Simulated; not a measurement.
Values are calculated unless marked as measured or tabulated.
Species: Rf+. Configuration: [Hg] 5f14 6p5.5 6d1 7s2 7d0.5 (fractional occupations, a model configuration).

Level of theory: Dirac Kohn-Sham, PBE, spin-unpolarised, spherical densities, point nucleus; open shells are shared between the two j in proportion to 2j + 1 (a radial shooting solver on a logarithmic mesh with Libxc functionals).

Energy parts (eV):
total: -1055201.63
kinetic: 1416124.60
electron-nucleus: -2838721.85
Hartree: 383897.23
exchange-correlation: -16501.61

Orbitals (lengths in bohr, moments of r in powers of bohr; <r^-3> diverges for s and p1/2):
orbital     occ.  eigenvalue (eV)       <r^4>  <r^-3>   <1/r>      <r^2>
1s1/2          2        -157798.3   9.753e-08       -   158.3  0.0001798
2s1/2          2        -30966.93  0.00001235       -   41.24   0.002595
2p1/2          2        -29943.47   6.779e-06       -   40.98   0.001733
2p3/2          4        -22732.90  0.00001647   55700   26.31   0.002888
3s1/2          2        -8118.097   0.0004408       -   14.67    0.01696
3p1/2          2        -7659.350   0.0003658       -   14.52    0.01505
3p3/2          4        -5944.991   0.0006949   14600   10.61    0.02106
3d3/2          4        -5268.088   0.0004256    2630   10.51    0.01555
3d5/2          6        -4950.718   0.0005053    1863   9.847    0.01710
4s1/2          2        -2221.166    0.008466       -   6.267    0.07693
4p1/2          2        -2008.588    0.008380       -   6.135    0.07566
4p3/2          4        -1535.053     0.01469    4121   4.802     0.1007
4d3/2          4        -1213.531     0.01439   715.3   4.632    0.09712
4d5/2          6        -1131.886     0.01660   490.4   4.396     0.1045
4f5/2          6        -708.3327     0.01470   129.6   4.168    0.09260
4f7/2          8        -685.1363     0.01572   119.0   4.079    0.09595
5s1/2          2        -535.6899      0.1326       -   2.859     0.3085
5p1/2          2        -446.3941      0.1511       -   2.738     0.3266
5p3/2          4        -319.5747      0.2689    1095   2.222     0.4351
5d3/2          4        -192.4427      0.3953   165.6   2.005     0.5147
5d5/2          6        -173.9905      0.4654   111.0   1.908     0.5577
5f5/2          6         -31.6409       2.034   17.62   1.432      1.021
5f7/2          8         -28.6372       2.352   15.68   1.390      1.088
6s1/2          2         -89.8648       2.997       -   1.200      1.447
6p1/2    1.83333         -62.1169       4.592       -   1.075      1.762
6p3/2    3.66667         -41.1750       10.05   166.6  0.8536      2.585
6d3/2        0.4         -13.0541       56.66   12.06  0.5759      5.711
6d5/2        0.6         -11.7704       73.39   7.506  0.5378      6.490
7s1/2          2         -14.7304       131.7       -  0.4355      9.447
7d3/2        0.2          -3.2281        5327   1.026  0.1708      60.05
7d5/2        0.3          -3.1140        6066  0.6996  0.1649      64.37

The highest occupied level is 7d5/2 at -3.114 eV. The density falls to 0.001 e/bohr^3 at r = 4.52 bohr. Summed over all electrons, <r^2> = 98.62 bohr^2, which gives a Langevin (diamagnetic) susceptibility term of -78.1 x 10^-6 cm^3/mol.

Run time: the calculation behind this needed 0.35 s (wall time) on one thread (processor not recorded).
